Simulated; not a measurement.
Program: an electronic-structure code.

Input file:

```yaml
crystal:
  periodic: [false, false, false]
  atoms:
    - { symbol: C, position_ang: [-1.476414, -0.79673, 2.507512] }
    - { symbol: C, position_ang: [-0.437858, -0.64156, 1.722815] }
    - { symbol: C, position_ang: [0.577338, -0.497685, 0.902128] }
    - { symbol: Si, position_ang: [0.395212, -0.649158, -0.95994] }
    - { symbol: Si, position_ang: [0.642704, 1.471048, -1.943309] }
    - { symbol: H, position_ang: [-1.728666, -1.777705, 2.925196] }
    - { symbol: H, position_ang: [-2.118072, 0.050436, 2.7749] }
    - { symbol: H, position_ang: [1.564353, -0.250656, 1.322987] }
    - { symbol: H, position_ang: [-0.950743, -1.214286, -1.277637] }
    - { symbol: H, position_ang: [1.449799, -1.563666, -1.503391] }
    - { symbol: H, position_ang: [-0.448305, 2.381212, -1.476331] }
    - { symbol: H, position_ang: [1.956909, 2.064791, -1.543486] }
    - { symbol: H, position_ang: [0.594145, 1.389162, -3.436544] }
magnetization:
  spin_polarized: true
  initial_magnetization: 1
basis:
  gaussian: { orbitals: def2-SVP }
hamiltonian:
  xc: r2scan
  dispersion: d4
neb:
  order_check: false
  images: 5
  f_tol: 0.05
  max_iterations: 6
  initial_path: idpp
  final_atoms:
    - { symbol: C, position_ang: [-0.46723604, -1.03380656, 2.80050634] }
    - { symbol: C, position_ang: [-0.79419127, -0.5612168, 1.62265309] }
    - { symbol: C, position_ang: [-1.08944157, -0.1118307, 0.42464481] }
    - { symbol: Si, position_ang: [-0.06874595, -0.54039569, -1.09124067] }
    - { symbol: Si, position_ang: [1.09165969, 1.36910527, -1.81886648] }
    - { symbol: H, position_ang: [0.22953417, -0.49650266, 3.45397333] }
    - { symbol: H, position_ang: [-0.88681768, -1.97641018, 3.16948754] }
    - { symbol: H, position_ang: [-1.95161471, 0.56387655, 0.31257809] }
    - { symbol: H, position_ang: [-0.96501478, -1.01334919, -2.19418813] }
    - { symbol: H, position_ang: [0.89239728, -1.62966564, -0.7433163] }
    - { symbol: H, position_ang: [0.1247078, 2.48105705, -2.07967275] }
    - { symbol: H, position_ang: [2.05214292, 1.81631307, -0.7636599] }
    - { symbol: H, position_ang: [1.85302214, 1.09802847, -3.07799897] }
```

Run as:

```bash
$ dft run input.yaml --threads 2 --pin off --max-ram 3072MiB --backend cpu --events-out ev --progress --plain --runs-dir out
```

Does this input run?

The program refused the input.

```
Error: a molecule whose nuclei and cores have a total charge of 54 cannot have a net charge of 0 together with 1 unpaired electrons
```

Cost: the r2SCAN-D4/def2-SVP path search behind this (13 atoms in its input) lasted 0.04 s of wall time on 2 threads of Arm Neoverse V2. The host was shared, so the time is rough. The program was a development build.
